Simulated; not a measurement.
Coupled-cluster diagnostics for the cluster SeS4⁺.

Geometry of the doublet (PBE-D4/def2-SVP):

```xyz
5

S    -0.7920    0.9009    0.2091
S     1.6920    0.4971   -0.4128
S    -0.7077   -1.5988   -0.4729
S     0.9723   -1.0707   -1.4885
Se   -1.1646    1.2715    2.1652
```

Correlated methods freeze 29 core orbitals; core or outer-core shells of Se are correlated, in sets that lack core-valence functions. In CCSD on the charge 1 doublet the largest single amplitude is 0.25, so its Hartree–Fock determinant may place the open shell otherwise than the density functionals do. Another isomer (doublet) lies 1.65 eV lower at PBE0-D4/def2-TZVP; other spin states weren't run for this one.

(1) Estimate the CCSD(T) correlation energy, the shares of MP2 and (T), T1 and the reference's ⟨S²⟩ for: charge 1, doublet, own geometry in def2-SVP; and the rough time on 4 threads of Arm Neoverse V1 on a shared host.

Answers

(1) 
```csv
state,basis,correlation (eV),MP2 share (%),(T) share (%),T1,⟨S²⟩ (pure),wall time,remarks
"charge 1, doublet, own geometry",def2-SVP,-22.005,87.2,5.2,0.054,2.24 (0.75),20 s,"flagged by the program, large T1 (0.054), spin-contaminated (⟨S²⟩ 2.24)"
```
Customary marks for T1 are 0.02 (closed shells), 0.045 (open shells) and about 0.05 (3d metals). T1 exceeds 0.02 in 1 of 1 rows and 0.045 in 1; the higher it lies, the less the single-reference result can be trusted.
